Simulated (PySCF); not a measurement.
## Fl(104+) (flerovium, charge +104): Hartree-Fock from Schrödinger to Dirac-Coulomb-Breit

Occupied: 1s1/2, 2s1/2, 2p1/2, 2p3/2. Hartree-Fock calculated with PySCF 2.14 in an even-tempered Gaussian basis (15 s from 40 bohr⁻², ratio 2.7; 14 p from 49 bohr⁻², ratio 2.7), Gaussian nucleus throughout. NR is non-relativistic, sf-X2C the spin-free one-electron X2C Hamiltonian, X2C adds the bare one-electron spin-orbit term, X2C-SNSO screens it by Boettger's factors, DC is four-component Dirac-Coulomb, and the Gaunt and Breit terms are added at first order (total energies over the DC spinors, levels after relaxing the spinors in that mean field). QED terms are absent. Levels marked empty are virtual spinors of this ion.

```csv
Hamiltonian,E (hartree)
NR,-25003.6680
sf-X2C,-30528.2797
X2C,-30869.1024
X2C-SNSO,-30853.7102
DC,-30893.0142
DC+Gaunt,-30828.0113
DC+Breit,-30832.9540
```

```tsv
level (eV)	NR	sf-X2C	X2C	X2C-SNSO	DC	DC+Gaunt	DC+Breit
1s1/2	-169422.7	-214826.2	-214544.7	-214557.5	-215044.5	-213970.7	-214032.0
2s1/2	-39848.2	-53770.7	-53697.0	-53700.2	-53800.9	-53656.1	-53669.3
2p1/2	-39247.8	-43183.9	-53094.1	-52806.2	-52947.1	-52699.4	-52715.9
2p3/2	-39247.8	-43183.9	-40486.2	-40528.1	-40573.9	-40454.2	-40472.3
3s1/2 (empty)	-16992.4	-21441.5	-21427.5	-21428.1	-21452.5	-21413.0	-21418.3
3p1/2 (empty)	-16802.1	-18458.6	-21188.0	-21112.3	-21150.2	-21086.9	-21093.4
3p3/2 (empty)	-16802.1	-18458.6	-17670.9	-17683.2	-17693.6	-17661.7	-17668.2
```

Task: How large are the two-electron picture-change error of X2C and the Breit correction in the total energy?

Result: X2C-1e lies 23.9119 hartree above Dirac-Coulomb; Gaunt adds 65.0029 and the full Breit term 60.0603 hartree.

```
interval (eV)    X2C  X2C-SNSO     DC  DC+Gaunt  DC+Breit
2p3/2 − 2p1/2  12610     12280  12370     12250     12240
3p3/2 − 3p1/2   3517      3429   3457      3425      3425
```

Weight of the small component: 1s1/2 0.216, 2s1/2 0.0544, 2p1/2 0.0550, 2p3/2 0.0415, 3s1/2 0.0214, 3p1/2 0.0214, 3p3/2 0.0178.

The whole ladder took 60 s of wall time on 1 thread of Neoverse-V2 (shared host), launched as `OMP_NUM_THREADS=1 python relrun3.py TASK.json OUT` (a driver that calls PySCF for each Hamiltonian).
